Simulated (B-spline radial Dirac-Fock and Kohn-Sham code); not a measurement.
Th: non-radiative channels of the M3 vacancy

System: neutral thorium in the configuration 1s2 2s2 2p6 3s2 3p6 3d10 4s2 4p6 4d10 4f14 5s2 5p6 5d10 5f2 6s2 6p6 6d2 (not the ground configuration).

Model: a relativistic independent-particle model: LDA orbitals of the hole state, radiative multipoles to third order, Auger rates from the Coulomb interaction with a continuum orbital, Dirac-Fock energies. Program: a radial finite-basis atomic code. Kinetic energies are configuration averages from the vacuum level; the two-hole energies are estimated from single-hole states.

```csv
transition,kinetic energy (eV),width (meV),share (%)
M3-M5N5,4.60,841,7.5
M3-M4N7,190.8,292,2.6
M3-M5N6,339.5,2660,23.8
M3-M5N7,350.9,3230,29.0
M3-M5O1,404.9,283,2.5
M3-M5O2,468.0,293,2.6
M3-M5O3,515.9,318,2.8
M3-N3N5,2375.5,249,2.2
M3-N3N7,2718.4,213,1.9
M3-N6N7,3345.3,219,2.0
```

Coster-Kronig rates are the weakest part of this model and often come out 1.5 to 2.5 times too large. Channels within a few eV of threshold rest on estimated energies and may be closed in reality. The listed channels hold 77 % of the non-radiative rate. Summed by principal shells, of 11.2 eV in all: MMN 64.7 %, MNN 16.4 %, MMO 13.0 %, MNO 3.6 %, MMP 1.7 %, MNP 0.4 %.

Values without a named source are computed, but for edge energies of neutral atoms, which are taken from tables.
